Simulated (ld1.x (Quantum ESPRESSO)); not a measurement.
**Scattering properties, ultrasoft potential for samarium (Sm)**

* Element: Sm (Z = 62)
* Generator: ld1.x (Quantum ESPRESSO) 7.5
* Type: ultrasoft
* Functional: LDA (PZ)
* Relativity: non-relativistic
* Frozen core: [Kr] 4d10
* Valence charge: 16
* Reference configuration: 4f6 5s2 5p6 5d0 6s2 6p0
* Partial waves: 5s (bound): rcut 2.10, rcutus 2.75 bohr; 6s (bound): rcut 2.10, rcutus 2.75 bohr; 5p (bound): rcut 2.25, rcutus 2.75 bohr; 6p (bound, empty): rcut 2.25, rcutus 2.75 bohr; 5d (bound, empty): rcut 2.60, rcutus 2.80 bohr; 5d channel at 1.05 Ry: rcut 2.60, rcutus 2.80 bohr; 4f (bound): rcut 1.20, rcutus 1.65 bohr; 4f channel at 2.05 Ry: rcut 1.20, rcutus 1.65 bohr
* Local potential: all-electron potential smoothed inside 2.20 bohr (lloc = -1)
* Core correction: none
* Augmentation charge: PSQ, radius 1.20 bohr

The phase is arctan(r·u′/u) with u = r·R(r), unwrapped; energies in Ry, scanned from -5 to 5 Ry. A pole is an energy at which the radial function vanishes at the test radius. The pseudo phase is shifted by a multiple of π to meet the all-electron one at the reference energy, and phase errors are pseudo minus all-electron; the curves can meet again beyond the range given. Levels narrower than the energy grid can be missing from the lists of poles.

Question: For each channel, where are the poles, and over which energies does the pseudopotential scatter like the atom?

Answer:

```json
{"channel": "s", "radius (bohr)": "3.06", "reference energy (Ry)": "-0.26", "poles, all-electron": "-2.74, 2.69", "poles, pseudo": "-2.74, 2.77", "unbroken range about the reference energy with phases within 0.05 rad": "below 5.0", "phase error 1 Ry above the reference energy (rad)": "+0.003"}
{"channel": "p", "radius (bohr)": "3.06", "reference energy (Ry)": "-0.10", "poles, all-electron": "-1.50, 3.68", "poles, pseudo": "-4.08, -1.50, 3.40", "unbroken range about the reference energy with phases within 0.05 rad": "-3.9 to 0.9", "phase error 1 Ry above the reference energy (rad)": "-0.052"}
{"channel": "d", "radius (bohr)": "3.06", "reference energy (Ry)": "-0.18", "poles, all-electron": "0.55", "poles, pseudo": "0.55", "unbroken range about the reference energy with phases within 0.05 rad": "below 2.6", "phase error 1 Ry above the reference energy (rad)": "+0.000"}
{"channel": "f", "radius (bohr)": "3.06", "reference energy (Ry)": "-0.43", "poles, all-electron": "-0.41, 3.12", "poles, pseudo": "-0.41, 3.12", "unbroken range about the reference energy with phases within 0.05 rad": "the whole range", "phase error 1 Ry above the reference energy (rad)": "+0.000"}
```

The ghost test of this file was not conclusive. Its overlap operator is not positive definite in a basis up to 400 Ry (lowest eigenvalue p -0.22), so the file is unfit for use: the generalised eigenproblem breaks down once the basis is large enough, and its test numbers describe a broken file.

Phases in the p channel:

```json
{"E (Ry)": "-5.00", "all-electron": "1.411", "pseudo": "4.560"}
{"E (Ry)": "-4.48", "all-electron": "1.399", "pseudo": "4.559"}
{"E (Ry)": "-3.96", "all-electron": "1.384", "pseudo": "1.308"}
{"E (Ry)": "-3.44", "all-electron": "1.364", "pseudo": "1.350"}
{"E (Ry)": "-2.92", "all-electron": "1.331", "pseudo": "1.323"}
{"E (Ry)": "-2.40", "all-electron": "1.261", "pseudo": "1.254"}
{"E (Ry)": "-1.88", "all-electron": "0.660", "pseudo": "0.648"}
{"E (Ry)": "-1.36", "all-electron": "-1.653", "pseudo": "-1.654"}
{"E (Ry)": "-0.84", "all-electron": "-1.786", "pseudo": "-1.786"}
{"E (Ry)": "-0.32", "all-electron": "-1.888", "pseudo": "-1.888"}
{"E (Ry)": "0.20", "all-electron": "-2.060", "pseudo": "-2.061"}
{"E (Ry)": "0.72", "all-electron": "-2.552", "pseudo": "-2.575"}
{"E (Ry)": "1.24", "all-electron": "-3.800", "pseudo": "-3.871"}
{"E (Ry)": "1.76", "all-electron": "-4.359", "pseudo": "-4.398"}
{"E (Ry)": "2.28", "all-electron": "-4.539", "pseudo": "-4.567"}
{"E (Ry)": "2.80", "all-electron": "-4.627", "pseudo": "-4.651"}
{"E (Ry)": "3.32", "all-electron": "-4.683", "pseudo": "-4.706"}
{"E (Ry)": "3.84", "all-electron": "-4.724", "pseudo": "-4.748"}
{"E (Ry)": "4.36", "all-electron": "-4.761", "pseudo": "-4.787"}
{"E (Ry)": "4.88", "all-electron": "-4.800", "pseudo": "-4.827"}
```

The calculation behind this needed 2 s (wall time) on one thread (processor not recorded).
